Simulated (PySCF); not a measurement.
chlorotrifluoromethane (CClF₃), singlet, geometry from GFN2-xTB.

The PySCF input:
```python
from pyscf import gto, scf

mol = gto.M(
    atom='''
F    -0.86134566   -0.63254016   -1.02874238
C    -0.35035604   -0.00774362    0.01889747
F    -0.84407447    1.21875581    0.05006863
F    -0.74576507   -0.64039210    1.11088556
Cl    1.42134135    0.03141469   -0.07666418
''',
    basis='3-21g',
    verbose=4,
    symmetry=True,
)

mf = scf.RHF(mol)
mf.kernel()
mf.analyze()
```

Q: Estimate the HOMO-LUMO gap that HF/3-21G run with PySCF returns for this input.

A: 18.37 eV

Q: Give the nuclear repulsion energy at the level HF/3-21G.

A: 250.0951 Eh

Q: Predict the dipole moment from HF/3-21G.

A: 0.34 D

Q: Estimate the number of basis functions that HF/3-21G returns for this input.

A: 49

Q: Give the total energy at the level HF/3-21G.

A: -791.6435 Eh
